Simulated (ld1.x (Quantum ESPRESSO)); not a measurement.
## holmium ultrasoft: all-electron and pseudo phase curves

- Element: Ho (Z = 67)
- Generator: ld1.x (Quantum ESPRESSO) 7.5
- Type: ultrasoft
- Functional: LDA (PZ)
- Relativity: fully relativistic
- Frozen core: [Kr] 4d10
- Valence charge: 21
- Reference configuration: 4f10.5 5s2 5p6 5d0.5 6s2 6p0
- Partial waves: 5s (bound): rcut 1.90, rcutus 2.35 bohr; 6s (bound): rcut 1.90, rcutus 2.35 bohr; 5p (bound): rcut 2.25, rcutus 2.60 bohr; 6p (bound, empty): rcut 2.25, rcutus 2.60 bohr; 5d (bound): rcut 2.45, rcutus 2.90 bohr; 5d channel at 2.6 Ry: rcut 2.45, rcutus 2.90 bohr; 4f (bound): rcut 1.00, rcutus 1.10 bohr; 4f channel at 4.35 Ry: rcut 1.00, rcutus 1.10 bohr
- Local potential: all-electron potential smoothed inside 1.10 bohr (lloc = -1)
- Core correction: none
- Augmentation charge: PSQ, inside the norm-conserving radii

Open shells are filled in proportion to 2j + 1 (rel_dist='average').

The phase is arctan(r·u′/u) with u = r·R(r), unwrapped; energies in Ry, scanned from -6 to 5 Ry. A pole is an energy at which the radial function vanishes at the test radius. The pseudo phase is shifted by a multiple of π to meet the all-electron one at the reference energy, and phase errors are pseudo minus all-electron; the curves can meet again beyond the range given. Levels narrower than the energy grid can be missing from the lists of poles.

**Question.** For each channel, where are the poles, and over which energies does the pseudopotential scatter like the atom?

**Answer.**

```csv
channel,radius (bohr),reference energy (Ry),"poles, all-electron","poles, pseudo",unbroken range about the reference energy with phases within 0.05 rad,phase error 1 Ry above the reference energy (rad)
s,3.16,-0.31,"-3.84, 1.55","-3.84, 1.72",below 2.7,+0.010
p1/2,3.16,-0.11,"-2.26, 2.48","-2.25, 0.89",-0.6 to 0.1,-0.471
p3/2,3.16,-0.09,"-1.84, 2.83","-1.84, 0.70",-0.6 to 0.1,-0.957
d3/2,3.16,-0.14,"0.39, 4.79","0.39, 4.44",below 4.8,-0.004
d5/2,3.16,-0.13,"0.45, 4.89","0.44, 4.47",below 4.7,-0.004
f5/2,3.16,-0.51,"-0.49, 2.95","-0.49, 2.95",the whole range,+0.000
f7/2,3.16,-0.43,"-0.42, 2.97","-0.42, 2.97",the whole range,+0.000
```

A Bessel basis up to 400 Ry misses an occupied level by 0.02 Ry, so cutoffs and ghosts were not judged. Its overlap operator is not positive definite in a basis up to 400 Ry (lowest eigenvalue s -0.10, p1/2 -0.76, p3/2 -0.63), so the file is unfit for use: the generalised eigenproblem breaks down once the basis is large enough, and its test numbers describe a broken file.

Phases in the p3/2 channel:

| E (Ry) | all-electron | pseudo |
| --- | --- | --- |
| -6.00 | 1.435 | 1.435 |
| -5.74 | 1.431 | 1.432 |
| -5.48 | 1.427 | 1.428 |
| -5.22 | 1.423 | 1.425 |
| -4.96 | 1.419 | 1.420 |
| -4.70 | 1.414 | 1.415 |
| -4.44 | 1.408 | 1.410 |
| -4.18 | 1.402 | 1.404 |
| -3.92 | 1.395 | 1.398 |
| -3.66 | 1.386 | 1.390 |
| -3.40 | 1.376 | 1.381 |
| -3.14 | 1.364 | 1.370 |
| -2.88 | 1.347 | 1.355 |
| -2.62 | 1.323 | 1.333 |
| -2.36 | 1.275 | 1.290 |
| -2.10 | 1.061 | 1.093 |
| -1.84 | -1.576 | -1.570 |
| -1.58 | -1.737 | -1.717 |
| -1.32 | -1.792 | -1.753 |
| -1.06 | -1.834 | -1.736 |
| -0.80 | -1.880 | -2.117 |
| -0.54 | -1.939 | -1.979 |
| -0.28 | -2.023 | -2.032 |
| -0.02 | -2.161 | -2.163 |
| 0.24 | -2.421 | -2.569 |
| 0.50 | -2.958 | -4.131 |
| 0.76 | -3.694 | -4.794 |
| 1.02 | -4.148 | -5.050 |
| 1.28 | -4.368 | -5.306 |
| 1.54 | -4.488 | -5.713 |
| 1.80 | -4.563 | -6.360 |
| 2.06 | -4.615 | -6.942 |
| 2.32 | -4.655 | -7.264 |
| 2.58 | -4.686 | -7.438 |
| 2.84 | -4.713 | -7.542 |
| 3.10 | -4.738 | -7.611 |
| 3.36 | -4.761 | -7.660 |
| 3.62 | -4.784 | -7.697 |
| 3.88 | -4.808 | -7.726 |
| 4.14 | -4.834 | -7.750 |
| 4.40 | -4.866 | -7.769 |
| 4.66 | -4.906 | -7.786 |
| 4.92 | -4.960 | -7.800 |

Cost: the calculation behind this needed 5.3 s of wall time on one thread (processor not recorded).
